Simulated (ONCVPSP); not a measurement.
## B (Z = 5): ONCV pseudisation with PBE, scalar-relativistic reference atom.

B (Z = 5), optimised norm-conserving Vanderbilt (ONCV), made with ONCVPSP 4.0.1 (PBE, scalar-relativistic). Core [He], reference 2s2 (charge +1). Waves: 2s: rc 1.65 bohr, ncon 4, nbas 9, qcut 4.7 1/bohr, 2 projectors, debl 1.4 Ha; p scattering state at 0.43 Ha: rc 1.40 bohr, ncon 4, nbas 9, qcut 6.2 1/bohr, 2 projectors, debl 0.6 Ha; d scattering state at 0.08 Ha: rc 1.40 bohr, ncon 3, nbas 6, qcut 6.8 1/bohr, 3 projectors, debl 2.4 Ha. Local part: polynomial inside 1.20 bohr (lpopt 5, dvloc0 1 Ha). Core correction: none.

In the p channel the program set the typed energies aside and used 0.050, 0.650 Ha.

Estimate the cutoffs (Ha) at which the residual kinetic energy of the hardest occupied pseudo-wave falls to 1 and 0.1 mHa per electron.

9.0 Ha and 20 Ha. The cutoffs count occupied waves only; projector 3 of the d channel, the hardest unoccupied one, needs 23 Ha at the loose tolerance.

What does a ghost test show?

No bound ghost flagged; no localised positive-energy state flagged.

Tests: 2s2 2p1; 2s1; 2s2 2p0.5; 2s1 2p1. Which has the largest error in its energy relative to the reference configuration, and how large is it?

2s2 2p1, with +28 meV (all-electron minus pseudo) on -8.22 eV.

Run time: the ONCVPSP run behind this took 3.1 s (wall time) on one thread (processor not recorded).
